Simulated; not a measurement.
`C[CH](C)[SnH3]` + `OC(F)(F)F` → `FC(F)(F)[O][SnH3]` + `CCC` at 700 K and 1 bar (ligand exchange at the Sn–C bond).

Calculated with an electronic-structure code (gas phase, PBE0-D4/def2-TZVP geometries, no zero-point term in ΔE). CCSD(T)/CBS adds triple-zeta CCSD(T) − MP2 to the extrapolated MP2 energy (def2 sets, frozen cores). Elements past krypton have def2 core potentials. For Sn outer-core shells are correlated without core-valence functions, which leaves a few kJ/mol of doubt a bond. One conformer a species, not always the lowest.

| species | CCSD(T)/CBS energy (Eh) | H − E (kJ/mol) | S (J/(mol·K)) |
| --- | --- | --- | --- |
| `C[CH](C)[SnH3]` | -334.18096 | 385.8 | 492.2 |
| `OC(F)(F)F` | -413.21409 | 127.1 | 364.8 |
| `FC(F)(F)[O][SnH3]` | -628.44046 | 183.0 | 497.2 |
| `CCC` | -118.98051 | 329.4 | 356.3 |

H − E and S are ideal-gas, rigid-rotor, harmonic terms from PBE0-D4/def2-TZVP, for one conformer and one mirror image of each species. 1 Eh = 2625.50 kJ/mol, R = 8.31446 J/(mol·K).

Question: By hand: ΔE, ΔH, ΔS and ΔG.

Answer: ΔE = (-628.44046) + (-118.98051) − (-334.18096) − (-413.21409) = -0.02592 Eh = -68.1 kJ/mol. Δ(H − E) = 183.0 + 329.4 − 385.8 − 127.1 = -0.5, so ΔH = -68.6 kJ/mol. ΔS = 497.2 + 356.3 − 492.2 − 364.8 = -3.5 J/(mol·K). ΔG = -68.6 − 700 × (-3.5)/1000 = -66.1 kJ/mol.

Question: By hand: the equilibrium constant, and the temperature at which ΔG would vanish if ΔH and ΔS stayed fixed.

Answer: log₁₀ K = −ΔG/(RT ln 10) = 4.9. ΔG = 0 at ΔH/ΔS = 19600 K, far beyond where these terms or the molecules hold.

The number of gas molecules stays the same, so ΔS is small and ΔH decides. A doubt of 5 kJ/mol in ΔE shifts log₁₀ K by 0.4 here. Other conformers and mirror images would add mixing entropy, several J/(mol·K) or more a flexible species. Modes under 60 cm⁻¹, often nearly free rotors, make the harmonic entropy too high. These are equilibria of isolated gas molecules and say nothing of rates. Largest T1 diagnostic: 0.013 (customary marks: 0.02 for closed shells, 0.045 for open ones).

Wall times of runs on species here (6 to 14 atoms): PBE0-D4/def2-TZVP relaxation (4 runs), 12 to 47 s each; PBE0-D4/def2-TZVP vibrational analysis (4 runs), 60 s to 3.1 min each. They ran on 2 to 4 threads of Arm Neoverse V1 or Arm Neoverse V2 (where recorded). Some hosts were shared with other jobs. The program was a development build.
